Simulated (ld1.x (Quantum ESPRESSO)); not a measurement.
# PBE TM dataset for aluminium (Al), scalar-relativistic all-electron reference.

ld1.x (Quantum ESPRESSO) 7.5 input, shortened:

```
&input
   title='Al', zed=13., rel=1, dft='PBE', iswitch=3,
   config='[Ne] 3s1.5 3p0 3d-2'
 /
 &inputp
   pseudotype=2, tm=.true., lloc=0,
   nlcc=.true., rcore=1.30
 /
3
3P  2  1   0.00   0.00  1.55  1.55  0.0
3D  3  2  -2.00   0.50  1.75  1.75  0.0
3S  1  0   1.50   0.00  2.00  2.00  0.0
 &test
   configts(1)='3s1.5 3p0'
 /
```

All-electron outer shells of the reference configuration (PBE, scalar-relativistic, ld1.x):

```
shell  level (eV)  outermost node (bohr)  outermost maximum (bohr)
   3s      -19.20                   0.79                      1.96
   3p      -13.04                   0.81                      2.28
```

Problem. Does the generator finish with these settings?

Solution. Yes, a potential is produced and its reference levels are reproduced.

Problem. Estimate the cutoffs (Ry, on a coarse ladder) from which the occupation-weighted sum of valence levels, in a spherical-Bessel basis at the reference potential, stays within 10 and 1 mRy of its value at 400 Ry.

Solution. 10 Ry and 30 Ry. The cutoffs count occupied waves only; the empty 3p level needs 35 Ry at the loose tolerance.

Problem. Does the potential have ghost states?

Solution. No extra level below or beside the all-electron valence levels (p, d, s, f tested).

Problem. Tests: 3s2 3p1; 3s2 3p0; 3s1 3p0; 3s0 3p3; 3s2 3p0.5; 3s1 3p2; 3s2 3p1.3. Which has the largest error in its energy relative to the reference configuration, and how large is it?

Solution. 3s2 3p1.3, with +16 meV (all-electron minus pseudo) on -14.83 eV.

Cost: the calculation behind this took 1.6 s on one thread (processor not recorded).
